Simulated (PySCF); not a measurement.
# Bonding in `C=CC(=O)OC1CC1`

Compound: C6H8O2.
SMILES with atom numbers: `[CH2:1]=[CH:2][C:3](=[O:4])[O:5][CH:6]1[CH2:7][CH2:8]1` (hydrogens: H9, H10 on C1; H11 on C2; H12 on C6; H13, H14 on C7; H15, H16 on C8)

Cartesian coordinates in Å at the GFN2-xTB level; atoms count from 1:
```xyz
16
C6H8O2 angstrom
C      3.4805    0.0695   -0.0761
C      2.2506    0.4491    0.2367
C      1.0727   -0.3150   -0.2273
O      1.1084   -1.3055   -0.9153
O     -0.0549    0.2487    0.2285
C     -1.2807   -0.3555   -0.1132
C     -2.4395    0.5530   -0.3774
C     -2.3884   -0.2550    0.8869
H      4.3517    0.6108    0.2505
H      3.6356   -0.8113   -0.6781
H      2.0343    1.3191    0.8378
H     -1.1505   -1.2574   -0.6992
H     -2.2626    1.6140   -0.2994
H     -3.1372    0.2728   -1.1506
H     -3.0522   -1.0978    0.9982
H     -2.1753    0.2696    1.8048
```

Bond orders from the PBE0/pcSseg-1 density (PySCF). One conformer (not necessarily the lowest) at the GFN2-xTB geometry, without solvent, vibrations or thermal averaging.

Question: Where do the orders between heavy atoms depart from those drawn in the SMILES?

Answer: The largest departure is 0.155, at O5–C6 (drawn single, 0.845). Drawn single, order below 0.88: O5–C6 (0.845).

Question: Give the Mayer order of every bond, beside its length.

Answer: 
```tsv
bond	drawn as	length (Å)	Mayer order
C1–C2	double	1.325	1.932
C2–C3	single	1.479	0.976
C3–O4	double	1.206	1.941
C3–O5	single	1.341	1.060
O5–C6	single	1.409	0.845
C6–C7	single	1.496	0.959
C7–C8	single	1.501	0.966
C8–C6	single	1.496	0.959
C1–H9	single	1.076	0.951
C1–H10	single	1.078	0.939
C2–H11	single	1.079	0.961
C6–H12	single	1.083	0.936
C7–H13	single	1.078	0.949
C7–H14	single	1.079	0.953
C8–H15	single	1.079	0.953
C8–H16	single	1.079	0.949
```

By pair of heavy elements: C–C: lowest C6–C7 and C8–C6 (0.959, 1.496 Å), highest C1–C2 (1.932, 1.325 Å). C–O: lowest O5–C6 (0.845, 1.409 Å), highest C3–O4 (1.941, 1.206 Å). Bonds named together lie within 0.004.

Question: Sum the orders of all bonds at each heavy atom with more than one neighbour and set the sums beside the valence in the SMILES.

Answer: C1 3.822 (drawn 4), C2 3.869 (drawn 4), C3 3.977 (drawn 4), O5 1.905 (drawn 2), C6 3.699 (drawn 4), C7 3.827 (drawn 4), C8 3.827 (drawn 4). Orders between atoms that aren't bonded are not in these sums.

The Mayer order sums products of elements of PS (density times overlap matrix) between the two atoms' basis functions, so it depends on the basis set.

The run behind these numbers computed NMR shieldings as well. On one thread of an AMD EPYC 9R45, no GPU, shared host, this took 17 s of wall time (grids of density and orbitals included) and 0.79 GiB of memory at its peak.
